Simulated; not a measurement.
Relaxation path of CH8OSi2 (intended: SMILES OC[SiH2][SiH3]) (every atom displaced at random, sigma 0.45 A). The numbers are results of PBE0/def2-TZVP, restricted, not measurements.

```xyz
12

O     -2.2653     1.2087    -0.0424
C     -1.4090     0.5612     0.8263
Si    -0.3586    -0.9968    -0.3264
Si     1.1333    -0.0979     0.0230
H     -2.6363     0.1697     0.2974
H     -0.6138     1.5590     0.0891
H     -1.2989     0.3551     1.7694
H     -0.3420    -0.5988    -2.1487
H     -0.5619    -2.0375    -0.0574
H      2.4111    -0.1434     1.8452
H      3.1560    -0.7859    -1.9344
H      2.7853     0.8067    -0.3410
```
Charge 0, spin multiplicity 1.

Energy above the end point at the optimiser's evaluations (trial steps that it rejected included):

(evaluation, kcal/mol): (1, 478.43); (2, 295.18); (3, 174.68); (4, 114.07); (5, 73.69); (6, 39.69); (7, 16.53); (8, 4.88); (9, 1.30); (10, 0.51); (11, 0.28); (12, 0.13); (13, 0.04); (14, 0.01); (15, 0.00); (16, 0.00); (17, 0.00); (18, 0.00)

Distances along the way (Å):

```csv
evaluation,Si4–H11,Si4–H10,Si3–Si4
1,2.90,2.23,1.78
4,2.53,1.62,2.29
7,1.57,1.55,2.39
11,1.49,1.49,2.34
14,1.49,1.49,2.34
18,1.49,1.49,2.34
```

Outcome: the intended bonds are there; minimum (C1).
